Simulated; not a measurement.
`C[CH]([AlH2])[SiH2]F` + `N=C=O` → `O=C=[N][AlH2]` + `CC[SiH2]F` at 500 K and 1 bar (ligand exchange at the Al–C bond).

Isolated molecules relaxed with PBE0-D4/def2-TZVP; ΔE leaves out vibrations. CBS: MP2 limit from def2 TZ/QZ plus the TZ coupled-cluster correction, frozen cores. This one scheme is used for every species. One conformer a species, not always the lowest. Close contacts that the SMILES don't draw, and that count in the energies: F···Al 2.07 Å in `C[CH]([AlH2])[SiH2]F`.

```
               species  CCSD(T)/CBS energy (Eh)  H − E (kJ/mol)  S (J/(mol·K))
`C[CH]([AlH2])[SiH2]F`               -711.86618           288.0          439.7
               `N=C=O`               -168.51995            77.7          264.2
       `O=C=[N][AlH2]`               -411.17628           103.9          342.3
           `CC[SiH2]F`               -469.26003           265.3          377.6
```

H − E and S are ideal-gas, rigid-rotor, harmonic terms from PBE0-D4/def2-TZVP, for one conformer and one mirror image of each species. 1 Eh = 2625.50 kJ/mol, R = 8.31446 J/(mol·K).

Problem. By hand: ΔE, ΔH, ΔS and ΔG.

Solution. ΔE = (-411.17628) + (-469.26003) − (-711.86618) − (-168.51995) = -0.05018 Eh = -131.7 kJ/mol. Δ(H − E) = 103.9 + 265.3 − 288.0 − 77.7 = 3.5, so ΔH = -128.2 kJ/mol. ΔS = 342.3 + 377.6 − 439.7 − 264.2 = 16.0 J/(mol·K). ΔG = -128.2 − 500 × (16.0)/1000 = -136.2 kJ/mol.

Problem. By hand: the equilibrium constant, and the temperature at which ΔG would vanish if ΔH and ΔS stayed fixed.

Solution. log₁₀ K = −ΔG/(RT ln 10) = 14.2. ΔH and −TΔS have one sign here, so there is no such temperature.

ΔH outweighs TΔS. A doubt of 5 kJ/mol in ΔE shifts log₁₀ K by 0.5 here. Other conformers and mirror images would add mixing entropy, several J/(mol·K) or more a flexible species. Modes under 60 cm⁻¹, often nearly free rotors, make the harmonic entropy too high. These are equilibria of isolated gas molecules and say nothing of rates. Largest T1 diagnostic: 0.018 (customary marks: 0.02 for closed shells, 0.045 for open ones).

Wall-clock times of runs on species here (4 to 13 atoms): PBE0-D4/def2-TZVP relaxation (4 runs), 9 to 25 s each on 2 to 4 threads, plus one NVIDIA H100 GPU for one of the runs; PBE0-D4/def2-TZVP vibrational analysis (4 runs), 16 s to 2.7 min each on 2 to 4 threads, plus one NVIDIA H100 GPU for one of the runs. The processor was AMD EPYC 7R13 (where recorded). Some hosts and some GPUs were shared, and the program was a development build.
